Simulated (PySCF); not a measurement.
# Energy profile

The step: CH₆ClNSi ([CH3][NH][SiH2][Cl]) → CH₅N ([CH3][NH2]) + SiHCl ([SiH][Cl]) (still joined by a long Si–N bond); bonds formed: N2–H4; bonds broken: Si1–H4; bonds weakened to dative contacts: Si1–N2 (atoms numbered as in the saddle structure below).

```xyz
10
angstrom
Si -0.9024 1.3214 0.0807
N 0.1254 -0.0509 -0.6062
C 0.4092 -1.2018 0.2326
H -1.2572 -0.0491 -0.6975
H -0.5653 2.3797 -0.9200
Cl -0.0262 2.0018 1.8526
H 0.8147 0.0968 -1.3370
H 1.2754 -1.0255 0.8752
H -0.4538 -1.3732 0.8854
H 0.5803 -2.0993 -0.3658
```

Electronic energies by CCSD(T) at an estimated basis limit (MP2 extrapolated from triple and quadruple zeta, plus CCSD(T) − MP2 in triple zeta), on PBE0-D4/def2-TZVP structures; CH6ClNSi, closed shell; no counterpoise correction. Computed with PySCF 2.14 with density fitting (its default auxiliary sets; JK sets also for MP2 and CCSD(T)) (basis: def2-TZVPP and def2-QZVPP); correlated methods freeze the cores. Extrapolation: Hartree–Fock as exp(−7.88 √X), correlation as X^−2.97.

**Question.** Give the profile in kJ/mol, counted from the start structure. (An estimate is asked for; the value comes from the calculation.)

**Answer.** By the calculation:
| point | kJ/mol |
| --- | --- |
| start structure | 0.0 |
| saddle | 299.7 |
| end structure | 130.0 |
| separated: SiHCl (linked as [SiH][Cl]; Si1, H5, Cl6; singlet) + CH5N (linked as [CH3][NH2]; N2, C3, H4, H7, H8, H9, H10; singlet) | 262.7 |

No T1 diagnostic of these runs exceeds 0.014. The restricted Hartree–Fock reference is unstable towards an unrestricted one at one or more of these structures.

Losses and insertions of silylenes and their heavier kin drive the gas-phase chemistry of silicon and germanium vapour deposition.

For scale, one of the runs: CCSD(T)/def2-TZVPP, 230 basis functions, launched by `OMP_NUM_THREADS=4 python run.py`. Time: 15 min of wall clock on 4 CPU threads of an Intel Xeon; the host was shared. Peak host memory: 3.9 GiB.
